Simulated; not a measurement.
Values are calculated unless marked as measured or tabulated.
Question: U LXXIV, configuration [Ar] 3d1 (the NIST ground configuration). Level of theory: non-relativistic Kohn-Sham, LB94 model potential, spin-polarised, spherical densities, point nucleus; open shells are filled with parallel spins first (spin-orbit coupling, left out, can overturn this in heavy ions); relativity is left out, which matters for an element this heavy (a radial shooting solver on a logarithmic mesh with Libxc functionals). Some entries of the table are withheld. Estimate them.

orbital  occ.  eigenvalue (eV)  <r> (bohr)  <r^2> (bohr^2)
1s down     1        -106725.6     0.01642       0.0003602
1s up       1        -106725.3     0.01642       0.0003602
2s up       1        -23345.05     0.06810        0.005422
2s down     1        -23344.30     0.06809        0.005419
2p down     3              (1)     0.05740        0.003974
2p up       3              (2)     0.05741        0.003976
3s up       1        -9501.891      0.1610         0.02941
3s down     1        -9492.711      0.1610         0.02944
3p up       3        -9295.422      0.1514         0.02641
3p down     3        -9285.471      0.1515         0.02644
3d up       1        -8971.269      0.1295             (3)
3d down     0        -8961.901      0.1295             (4)

Answer: 
(1) 2p down eigenvalue (eV): -22841.47
(2) 2p up eigenvalue (eV): -22841.23
(3) 3d up <r^2> (bohr^2): 0.01929
(4) 3d down <r^2> (bohr^2): 0.01929

Time and hardware: the calculation behind this took 0.1 s of wall time on one thread (processor not recorded).
